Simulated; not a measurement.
Species: Rh, charge 0, multiplicity 4.

Wanted: ionisation energy (to the triplet state of charge +1; each state is the SCF solution reached for its spin), in eV. Cores are frozen in the correlated levels unless marked. Open shells are spin-unrestricted. Spin-orbit coupling is left out. Frozen are the shells of the preceding noble gas and the d and f shells that filled before the atom's block. In def2 rows, elements after Kr have scalar-relativistic effective core potentials. Basis-set limits of correlation are two-point, X^-3; Hartree-Fock from the larger set.

| level | program | ionisation energy (eV) |
|---|---|---|
| SVWN5/def2-TZVPD | unnamed code | 8.19 |
| PBE/def2-TZVPD | unnamed code | 7.88 |
| r2SCAN/def2-TZVPD | unnamed code | ___ |
| CAM-B3LYP/def2-TZVPD | unnamed code | ___ |
| wB97M-V/def2-TZVPD | unnamed code | 7.14 |
| SCS-MP2/def2-SVPD | unnamed code | 6.78 |
| CCSD/def2-QZVPPD | unnamed code | 7.19 |
| CCSD(T)/CBS(def2-TZVPPD,def2-QZVPPD) | unnamed code | 7.37 |

Question: Complete the blanks.

Answer: 
- r2SCAN/def2-TZVPD, ionisation energy (eV): 7.80
- CAM-B3LYP/def2-TZVPD, ionisation energy (eV): 7.57

The program is a quantum-chemistry and plane-wave code.
